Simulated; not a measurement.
Calculated with an electronic-structure code (gas phase, PBE0-D4/def2-TZVP geometries, no zero-point term in ΔE). CBS: MP2 limit from def2 TZ/QZ plus the TZ coupled-cluster correction, frozen cores. DFT in def2-TZVPP. For Mg outer-core shells are correlated without core-valence functions, which leaves a few kJ/mol of doubt a bond. Scalar relativity is left out up to krypton. One conformer a species, not always the lowest.

Consider the substitution at a C–S bond: `CS[CH2][ZnH]` + `C[O][Mg][OH]` → `C[O][Mg][O]C` + `S[CH2][ZnH]`.

`CS[CH2][ZnH]`:

```xyz
10

C    -0.109    0.491   -1.488
S     1.256   -0.278   -0.613
C     0.751    0.021    1.099
Zn   -0.878   -1.005    1.436
H    -0.173    1.556   -1.257
H     0.084    0.376   -2.556
H    -1.066    0.013   -1.257
H     1.561   -0.383    1.713
H     0.705    1.094    1.297
H    -2.131   -1.883    1.625
```

`C[O][Mg][OH]`:

```xyz
8

C     1.282   -1.157    0.254
O     0.273   -0.245    0.043
Mg   -1.012    0.919   -0.240
O    -2.286    2.086   -0.602
H     1.767   -1.454   -0.687
H     0.908   -2.075    0.729
H     2.067   -0.752    0.908
H    -3.000    2.677   -0.405
```

`C[O][Mg][O]C`:

```xyz
11

C     0.081    2.886    1.215
O     0.045    1.618    0.681
Mg    0.000    0.000    0.000
O    -0.045   -1.618   -0.682
C    -0.081   -2.886   -1.215
H     0.107    3.658    0.433
H    -0.801    3.090    1.841
H     0.968    3.037    1.848
H     0.809   -3.469   -0.940
H    -0.126   -2.865   -2.314
H    -0.958   -3.451   -0.867
```

`S[CH2][ZnH]`:

Cartesian coordinates in Å:
```
S -1.730 -0.025 0.227
C -0.144 -0.511 -0.526
Zn 1.295 0.240 0.553
H -1.524 1.299 0.314
H -0.137 -0.270 -1.589
H -0.126 -1.600 -0.440
H 2.367 0.868 1.461
```

| level | ΔE (kcal/mol) | difference from CCSD(T)/CBS |
| --- | --- | --- |
| revPBE-D4 | 13.9 | 0.3 |
| B97M-V | 12.6 | -1.0 |
| r2SCAN0-D4 | 13.1 | -0.5 |
| PBE-QIDH | 13.2 | -0.4 |
| PBE | 12.4 | -1.2 |
| r2SCANh | 12.9 | -0.7 |
| BHLYP | 10.4 | -3.2 |
| HF/def2-TZVPP | 8.6 | -5.0 |
| SCS-MP2/def2-TZVPP | 12.8 | -0.8 |
| CCSD/def2-TZVPP | 11.8 | -1.8 |
| CCSD(T)/CBS | 13.6 | 0 |

Largest T1 diagnostic among the species: 0.014.

The D4 term adds +1.4 kcal/mol with B3LYP and +0.8 kcal/mol with PBE0; it sums over pairs of atoms, weighted by their polarisabilities, and B3LYP, whose exchange is more repulsive, gets the larger term. At CCSD(T), def2-SVP lies −6.1 kcal/mol from the extrapolated value and def2-TZVPP −1.1 kcal/mol. Leaving LDA and LC-ωPBE aside and taking each functional with its dispersion term where it has one, the values, not all of them listed here, spread over 2.4 kcal/mol, from CAM-B3LYP-D4 to revPBE-D4.

B3LYP here is the variant with VWN-RPA as its local correlation; programs differ in this.

Wall-clock times of runs on species here (7 to 11 atoms): revPBE-D4/def2-TZVPP single point (4 runs), 1.3 to 2.7 s each; PBE-D4/def2-TZVPP single point (4 runs), 1.7 to 3.1 s each; PBE0-D4/def2-TZVPP single point (4 runs), 2 to 4.1 s each; CCSD(T)/def2-SVP single point (2 runs), 3.7 to 6.5 s each; PBE0-D4/def2-TZVP relaxation (4 runs), 25 to 29 s each; PBE0-D4/def2-TZVP vibrational analysis (4 runs), 79 s to 1.9 min each. They ran on 2 to 4 threads of various AMD EPYC and Arm Neoverse processors (where recorded). Some hosts were shared, so the times are rough. The program was a development build.
